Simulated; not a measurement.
A geometry relaxed with B3LYP-D3(BJ)/def2-TZVPD, charge -1, multiplicity 3:

```xyz
5

C      1.2688    -0.3110    -0.8251
C      0.0954    -0.1562    -0.3774
B     -1.2581    -0.1878     0.1290
F     -2.3636     0.5674    -0.1933
H      2.2575     0.0876    -0.6386
```

### Question
Write the SMILES and the bond lengths and angles.

### Answer
`C#C[B-]F`
Bonds (Å): C1–C2 1.265, C1–H5 1.082, C2–B3 1.446, B3–F4 1.377. Bond angles (°): C2–C1–H5 137.8, C1–C2–B3 171.7, C2–B3–F4 131.1.
